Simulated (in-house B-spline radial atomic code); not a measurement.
**Cm²⁺: [Ne] 3s2 (3p1/2)1 (3p3/2)4 3d10 4s2 4p6 4d10 4f14 5s2 5p6 5d10 5f7 6s2 (6p1/2)1 (6p3/2)4 6d1 7s2 (with a hole in an inner shell)**

Level of theory: Dirac-Kohn-Sham PBE0, spherical fractional occupations, Fermi nucleus of rms radius 5.81532 fm; calculated with an all-electron radial atomic-structure program (B-spline basis).

Z_r = [3n² - l(l+1)]/(2<r>); Z_e = n√(-2ε); the last column is Slater's effective charge. Values are occupation-weighted means over j. An effective charge above Z reflects the relativistic contraction of the inner shells.

| shell | electrons | ε (eV) | <r> (bohr) | Z_r | Z_e | Slater |
| --- | --- | --- | --- | --- | --- | --- |
| 1s | 2 | -128780 | 0.01281 | 117.12 | 97.29 | 95.70 |
| 2s | 2 | -24621 | 0.05286 | 113.50 | 85.08 | 91.85 |
| 2p | 6 | -20640 | 0.0497 | 100.60 | 77.90 | 91.85 |
| 3s | 2 | -6392.8 | 0.1376 | 98.14 | 65.03 | 85.10 |
| 3p | 5 | -5122.5 | 0.1441 | 86.73 | 58.21 | 85.10 |
| 3d | 10 | -4178.3 | 0.1305 | 80.45 | 52.57 | 75.85 |
| 4s | 2 | -1718.3 | 0.2967 | 80.90 | 44.95 | 69.10 |
| 4p | 6 | -1343.2 | 0.3183 | 72.25 | 39.74 | 69.10 |
| 4d | 10 | -932.61 | 0.3311 | 63.43 | 33.12 | 57.85 |
| 4f | 14 | -536.36 | 0.3213 | 56.02 | 25.11 | 46.45 |
| 5s | 2 | -418.39 | 0.6081 | 61.67 | 27.73 | 39.35 |
| 5p | 6 | -296.25 | 0.679 | 53.75 | 23.33 | 39.35 |
| 5d | 10 | -157.5 | 0.7884 | 43.76 | 17.01 | 25.85 |
| 6s | 2 | -83.586 | 1.31 | 41.22 | 14.87 | 13.65 |
| 6p | 5 | -49.65 | 1.608 | 32.96 | 11.46 | 13.65 |
| 5f | 7 | -33.199 | 1.105 | 28.52 | 7.81 | 16.90 |
| 7s | 2 | -19.8 | 3.07 | 23.95 | 8.44 | 4.85 |
| 6d | 1 | -18.61 | 2.329 | 21.90 | 7.02 | 5.00 |

The least bound orbital is 6d5/2 at -18.26 eV, while the most diffuse is 7s1/2 (<r> = 3.07 bohr against 2.363 bohr): energy order and size order differ. The part-filled 3p shell lies below the filled 7s shell in orbital energy.

For the 1s electron the small component carries 14.1 % of the norm, the zero-frequency Breit interaction raises the level by 587 eV, self-energy by 417.7 eV, and vacuum polarisation lowers it by 111.1 eV.

Caution: exact exchange at fractional occupations of open shells leaves self-interaction of up to several eV.

Time and hardware: the run behind this took 3 s of wall time on one thread (processor not recorded).
